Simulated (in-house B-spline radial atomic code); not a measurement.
**Ionising Rn VII (Rn6+) with different functionals**

Computed with a radial B-spline atomic code at the basis-set limit: scalar-relativistic (spin-free X2C) Hamiltonian, Fermi nucleus of rms radius 5.6915 fm, spin-polarised at highest spin, spherical fractional occupations for the functionals, the average over the highest-spin determinants for Hartree-Fock. The ionisation energy is the difference of two self-consistent energies, [Xe] 4f14 5d10 6s2 → [Xe] 4f14 5d10 6s1, without Breit or QED terms; ε is the level of the shell that loses the electron (its least bound occupied spin orbital). There is no spin-orbit coupling in this Hamiltonian.

| method | rung | ΔSCF (eV) | -ε(6s) (eV) |
| --- | --- | --- | --- |
| Hartree-Fock | Hartree-Fock | 88.27 | 88.59 |
| HF fractional | Hartree-Fock | 88.27 | 88.59 |
| LDA VWN5 | LDA | 91.88 | 85.58 |
| LDA PW92 | LDA | 91.88 | 85.57 |
| LDA exchange-only | LDA | 90.17 | 83.99 |
| PBE | GGA | 91.26 | 84.99 |
| PBEsol | GGA | 91.29 | 85.09 |
| BLYP | GGA | 91.39 | 85.06 |
| RPBE | GGA | 91.05 | 84.79 |
| PW91 | GGA | 91.41 | 85.13 |
| BP86 | GGA | ? | ? |
| AM05 | GGA | 91.29 | 85.10 |
| OLYP | GGA | 91.04 | 84.82 |
| TPSS | meta-GGA | 90.80 | 84.69 |
| SCAN | meta-GGA | ? | ? |
| r2SCAN | meta-GGA | 90.66 | 85.01 |
| revTPSS | meta-GGA | 90.72 | 84.68 |
| PBE0 | global hybrid | 90.78 | 86.18 |
| B3LYP | global hybrid | 91.21 | 86.20 |
| TPSSh | global hybrid | 90.65 | 85.20 |
| M06-2X | global hybrid | 91.00 | 87.95 |
| BHandHLYP | global hybrid | 90.47 | 87.41 |
| r2SCAN0 | global hybrid | 90.43 | 86.28 |
| B97-1 | global hybrid | 90.98 | 85.94 |
| HSE06 | range-separated hybrid | 90.79 | 85.77 |
| wB97X | range-separated hybrid | 90.56 | 88.67 |
| CAM-B3LYP | range-separated hybrid | 91.14 | 87.94 |
| LC-wPBE | range-separated hybrid | 90.80 | 89.21 |

Q: What does BP86 give?

A: ΔSCF 91.37 eV, and -ε(6s) = 85.19 eV.

Q: What does SCAN give?

A: ΔSCF 90.77 eV, and -ε(6s) = 85.22 eV.

Q: Among the functionals, which spreads more, the ΔSCF values or the orbital energies?

A: The orbital energies: ΔSCF values span about 1.71 eV and the orbital energies 5.22 eV.

Q: How do they compare with the NIST value?

A: NIST lists 88 eV ± 2 (tabulated theory, ground level to ground level). Errors run from +0.27 to +3.88 eV; all lie within about twice that uncertainty, so the table can't rank the methods. Hartree-Fock also lacks correlation.

Timing: 28 timed runs behind this took 0.5 to 5.7 s of wall time each (median 0.96 s), on one thread (processor not recorded).
